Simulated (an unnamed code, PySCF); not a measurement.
CH$_{3}$IOSi (SMILES CO[Si]I), singlet, at a GFN2-xTB geometry (all electrons, no relativity), with bond 7-4 at 2.4 times its length. Base run: CASSCF(4,6)/STO-3G (PySCF).

Here is a job for PySCF.
```python
from pyscf import gto, scf, mcscf
import numpy

mol = gto.Mole()
mol.atom = '''
    Si    0.130577   -1.116556    1.195392
    I     0.559948    0.796504   -0.369234
    O    -1.282550   -1.692213    0.715679
    C    -2.271820   -1.467100   -0.238283
    H    -2.008935   -0.628347   -0.889588
    H    -2.392813   -2.368172   -0.842985
    H    -4.528833   -0.936718    0.983467
'''
mol.basis = 'sto-3g'
mol.charge = 0
mol.spin = 0
mol.verbose = 3
mol.build()

mf = scf.RHF(mol)
mf.kernel()
mc = mcscf.CASSCF(mf, 6, 4)
mc.fix_spin_(ss=0.0)
mc.kernel()
occ = numpy.linalg.eigvalsh(mc.fcisolver.make_rdm1(mc.ci, mc.ncas, mc.nelecas))[::-1]
ss = mc.fcisolver.spin_square(mc.ci, mc.ncas, mc.nelecas)[0]
print('natural occupations', occ.round(4), ' <S^2>', round(ss, 4))
```

Programs used: unnamed code, PySCF; a row that names a program was run with it.

Each row names what was changed in the base input (with any setting that the change needs).

```
change                                                ΔE vs base (mEh)                      natural occupations  <S^2> of the state
----------------------------------------------------  ----------------  ---------------------------------------  ------------------
base                                                             0.000            1.95 1.30 0.70 0.03 0.01 0.00                0.00
start = MP2 natural orbitals                                    -0.117            1.98 1.30 0.70 0.02 0.00 0.00                0.00
active space = 8 electrons, 9 orbitals                               …                                        …                0.00
active space = 6 electrons, 7 orbitals                         -22.546       1.97 1.97 1.30 0.70 0.03 0.02 0.00                0.00
conv_tol = 1e-5                                                  0.001            1.95 1.30 0.70 0.03 0.01 0.00                0.00
state_average = 2 states                                             …                                        -                   -
active space = 10 electrons, 8 orbitals                        -27.824  2.00 1.98 1.97 1.96 1.30 0.70 0.06 0.03                0.00
orbitals = fixed (CASCI)                                        32.271            1.99 1.33 0.67 0.01 0.00 0.00                0.00
active space = 4 electrons, 3 orbitals                          17.679                           2.00 1.30 0.70                0.00
code = unnamed; correction = SC-NEVPT2, all electrons                 …                                        -                   -
solver = newton                                                  0.000            1.95 1.30 0.70 0.03 0.01 0.00                0.00
```

Question: Some entries are withheld; supply them.

Answer: 
- active space = 8 electrons, 9 orbitals, ΔE vs base (mEh): -50.171
- active space = 8 electrons, 9 orbitals, natural occupations: 1.98 1.97 1.96 1.30 0.70 0.04 0.03 0.02 0.00
- state_average = 2 states, ΔE vs base (mEh): 3.975
- code = unnamed; correction = SC-NEVPT2, all electrons, ΔE vs base (mEh): -102.9

Active orbitals are taken around the Fermi level unless the row says otherwise; CASSCF can end in different local minima, and two programs can end on different orbitals. State-averaged rows give the lowest state.
